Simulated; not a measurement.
Cu(NCMe)(NH2) (C₂H₅CuN₂). Total charge 0; singlet. Geometry r2SCAN-D4/def2-SVP; atoms count from 1.

```xyz
10

C     0.037   -1.025   -0.701
C     0.108   -2.281   -1.415
Cu   -0.093    1.517    0.819
N    -0.019   -0.016   -0.117
N    -0.186    3.101    1.678
H    -0.055   -2.128   -2.493
H    -0.660   -2.976   -1.039
H     1.097   -2.744   -1.272
H    -0.907    3.158    2.401
H     0.678    3.393    2.139
```

(1) Estimate the Mulliken populations from the PBE0/def2-TZVP orbitals of the program.

(2) And the Mayer bond orders between heavy atoms (over 0.3)?

Answers

(1) 
| atom | charge (e) | d electrons |
| --- | --- | --- |
| C1 | -0.06 | – |
| C2 | -0.26 | – |
| Cu3 | -0.07 | 9.72 |
| N4 | 0.14 | – |
| N5 | -0.72 | – |
| H6 | 0.18 | – |
| H7 | 0.18 | – |
| H8 | 0.18 | – |
| H9 | 0.21 | – |
| H10 | 0.21 | – |
Mulliken values depend strongly on the basis.

(2) Cu3–N4 0.77 (1.80 Å); Cu3–N5 1.04 (1.80 Å); C1–C2 1.00 (1.45 Å); C1–N4 2.61 (1.17 Å).
